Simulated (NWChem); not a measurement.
|  | SMILES | formula | geometry optimised at |
|---|---|---|---|
| A | F[SiH](F)Br | SiHBrF2 | B3LYP/6-31G* (spherical d) |
| B | Br[Se]I | SeIBr | PBE0/def2-SVP |
| C | O1CCOB1O | C2H5BO3 | B3LYP/6-31G* (spherical d) |
| D | [In]([F])([Cl])[Cl] | InCl2F | PBE-D3(BJ)/def2-SVP |

Problem. Rank by dipole moment, lowest first, as NWChem gives it at B3LYP/def2-SVP; def2 core potentials past Kr. Flexible species stand in one conformer each, which need not be the lowest.

Solution. B (0.58 D), D (0.91 D), A (1.23 D), C (2.46 D)
